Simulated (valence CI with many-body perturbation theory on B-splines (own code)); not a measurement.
# Run record, At⁴⁴⁺

Calculated by relativistic CI+MBPT: five valence electrons over a frozen Dirac-Fock core [Kr], a basis of 6 s, 6 p, 5 d, 5 f, 1 g functions for each j, with the one-electron correlation potential Σ1 (screened to all orders), the two-electron term Σ2, the three-electron term Σ3, Breit, model QED; selected single and double excitations, second order for the rest, scaled by the run's own slope (own B-spline code, finite nucleus).

Command, and the settings that its task file holds:

```sh
python run_cv.py task.json out
```

```
atom At  Z=85  mass_number=210  rms_radius_fm=5.5391
core [Kr]
valence 4d5
avg = 1
basis = S
breit = 1
cap = 10000
capref = 1200
cscale = 1
de = 0.0
dress = 0
eps = 2e-08
extrap = 1
h = 0.27
hh = 1
l2 = 3
lcore = 6
maxit = 1
n2 = 5
natural = 1
nlev = 20
nno = [3, 3, 3, 3, 1]
nroot = 26
nsp = [3, 3, 2, 2, 0]
pt2 = 1
qed = 1
rpa = 1
s1 = 1
s2 = 1
s3 = 1
screen = 1
tol = 2e-05
whole = 1
```

It took 45 s on 1 thread of Arm Neoverse V2, on a shared host.

Log. The first blocks belong to the next ion, which gives the ionisation energy. Fields: 2J, parity (1 odd), roots, reference size, generating configurations, candidates as configurations/state functions, variational space P, stored matrix elements, Davidson steps; e2 is the range of second-order energies in hartree. The first line gives the box (bohr), its intervals, the orbitals and the steps of their self-consistent field. Window is the range of levels sought, series limit the energy at which the first omitted orbital would enter, core excitation an estimate of the first excitation out of the core, left out the lowest levels not solved, and shifts from estimates the range by which levels moved from their first estimate, all in cm⁻¹.

```
rmax 3.3 intervals 57 orbitals 40 references ['4d5', '4d4 4f', '4d3 4f2', '4d4 5s', '4d4 5p'] scf 4 t 1.1
2J=0 par=0 roots 2 ref 26 generators 6 cand 3218/7270 P 574/1000 nnz 0 it 0
2J=0 par=0 roots 2 ref 26 generators 9 cand 3357/7636 P 1102/2193 nnz 0 it 1
   second order: generators 11 cand 3810/8961 e2 -0.00002 -0.00000
reference levels 1532, estimated 31, window 651205 1/cm; series limit 9121539, core excitation 1618501
2J=5 par=0 roots 7 ref 183 generators 12 cand 5738/162362 P 280/3733 nnz 3.2e+06 it 1
2J=5 par=0 roots 7 ref 183 generators 13 cand 5647/161308 P 777/9992 nnz 2e+07 it 1
   second order: generators 19 cand 7178/211893 e2 -0.00103 -0.00042
2J=7 par=0 roots 6 ref 192 generators 9 cand 5722/176511 P 228/3742 nnz 3.5e+06 it 1
2J=7 par=0 roots 6 ref 192 generators 12 cand 5652/175459 P 630/10000 nnz 2.2e+07 it 1
   second order: generators 16 cand 7278/234335 e2 -0.00114 -0.00068
2J=3 par=0 roots 5 ref 141 generators 9 cand 5713/124527 P 307/3693 nnz 3.2e+06 it 1
2J=3 par=0 roots 5 ref 141 generators 9 cand 5624/123472 P 920/9997 nnz 2e+07 it 1
   second order: generators 16 cand 7027/159142 e2 -0.00045 -0.00032
2J=11 par=0 roots 3 ref 150 generators 8 cand 5482/144879 P 323/3693 nnz 3.4e+06 it 1
2J=11 par=0 roots 3 ref 150 generators 11 cand 5387/143825 P 911/9997 nnz 2e+07 it 1
   second order: generators 15 cand 7087/200155 e2 -0.00027 -0.00025
2J=9 par=0 roots 4 ref 181 generators 7 cand 5636/168837 P 258/3737 nnz 3.5e+06 it 1
2J=9 par=0 roots 4 ref 181 generators 10 cand 5564/167770 P 726/9999 nnz 2.2e+07 it 1
   second order: generators 15 cand 8376/266555 e2 -0.00055 -0.00043
2J=1 par=0 roots 3 ref 77 generators 7 cand 5499/66748 P 524/3597 nnz 2.8e+06 it 1
2J=1 par=0 roots 3 ref 77 generators 10 cand 5345/65721 P 1422/9966 nnz 1.4e+07 it 1
   second order: generators 14 cand 6421/81617 e2 -0.00008 -0.00006
2J=13 par=0 roots 1 ref 112 generators 2 cand 3021/78435 P 391/3612 nnz 3.8e+06 it 1
2J=13 par=0 roots 1 ref 112 generators 5 cand 4718/109395 P 883/8193 nnz 1.4e+07 it 1
   second order: generators 8 cand 6594/156521 e2 -0.00008 -0.00008
left out: unestimated 943401, estimated 878220, shifts from estimates -1313 to 391
operators 2.4
```

The Davidson iterations stopped at their limit. The settings are bad on purpose, so the numbers may not be properties of the ion.

The last digits are not significant, and no measured levels were compared; by estimate large intervals hold to a few tenths of a per cent, small ones and those within an open d or f shell to about a per cent. Only levels of the ground parity were solved; by the run's estimate the other parity begins above the list, which can be wrong where configurations are misplaced.

```yaml
Valence_energy: -447.3431 hartree
Ionisation_energy: "2267.8 eV (NIST: 2266 ± 4 eV (theoretical))"
Reference_configurations_for_the_orbitals: 4d5, 4d4 4f, 4d3 4f2, 4d4 5s, 4d4 5p
Radial_orbitals: 40
Box_radius: 3.318 bohr
Largest_variational_space: 10000
Lowest_levels: (4d3/2^4 4d5/2) J=5/2 0, (4d3/2^3 4d5/2^2) J=5/2 [a] 251850, (4d3/2^3 4d5/2^2) J=7/2 [a] 296600, (4d3/2^3 4d5/2^2) J=3/2 [a] 302340, (4d3/2^3 4d5/2^2) J=11/2 305870, (4d3/2^3 4d5/2^2) J=9/2 323670, (4d3/2^3 4d5/2^2) J=5/2 [b] 336860, (4d3/2^3 4d5/2^2) J=1/2 349140, (4d3/2^3 4d5/2^2) J=7/2 [b] 352880, (4d3/2^3 4d5/2^2) J=3/2 [b] 417900, (4d3/2^2 4d5/2^3) J=5/2 [a] 544420, (4d3/2^2 4d5/2^3) J=7/2 [a] 578140, (4d3/2^2 4d5/2^3) J=11/2 584090, (4d3/2^2 4d5/2^3) J=9/2 [a] 589450 cm⁻¹
```

Levels are named by their leading jj configuration (3d3/2^4 stands for four electrons in 3d with j = 3/2), which in mixed levels can hold well under half, so a name can repeat and another be missing. Letters in brackets count levels of one name in rising energy.
